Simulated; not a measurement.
A nucleus of charge 98.75 with 98 electrons, configuration [Rn] 5f10 7s2. Calculated with a radial shooting solver on a logarithmic mesh with Libxc functionals: scalar-relativistic Kohn-Sham, BLYP, spin-polarised, spherical densities, finite nucleus; open shells are filled with parallel spins first (spin-orbit coupling, left out, can overturn this in heavy ions); Fermi nuclear charge, rms radius 5.84 fm (estimated from 0.836 A^(1/3) + 0.57 fm).

Radial electron density D(r) = 4 pi r^2 rho(r):

```
   r/bohr * D(r) (the largest magnitude, 198, reaches the edge; | marks zero)
 0.002914 |                          *
 0.003419 |                             *
 0.004012 |                                 *
 0.004709 |                                    *
 0.005526 |                                      *
 0.006433 |                                       *
 0.007549 |                                        *
 0.008859 |                                       *
   0.0104 |                                     *
   0.0122 |                                    *
  0.01432 |                                  *
   0.0168 |                                   *
  0.01956 |                                     *
  0.02295 |                                         *
  0.02693 |                                              *
  0.03161 |                                                   *
  0.03709 |                                                      *
  0.04353 |                                                     *
  0.05067 |                                                 *
  0.05946 |                                            *
  0.06978 |                                           *
  0.08189 |                                              *
   0.0961 |                                                   *
   0.1128 |                                                    *
   0.1313 |                                               *
   0.1541 |                                       *
   0.1808 |                                 *
   0.2122 |                                   *
    0.249 |                                       *
   0.2922 |                                     *
   0.3401 |                             *
   0.3992 |                   *
   0.4684 |              *
   0.5497 |             *
   0.6451 |            *
    0.757 |          *
   0.8884 |        *
    1.034 |      *
    1.214 |    *
    1.424 |   *
    1.671 | *
    1.961 |*
    2.302 |*
    2.679 *
    3.144 *
     3.69 *
     4.33 *
    5.082 *
    5.963 *
    6.942 *
    8.147 *
     9.56 *
```

D(r) has 4 maxima, at r = 0.00737, 0.0380, 0.107, 0.261 bohr, and minima at 0.0154, 0.0676, 0.188 bohr, inside which lie 1.82, 10.78, 30.30 electrons.

The run behind this took 0.47 s on one thread (processor not recorded).
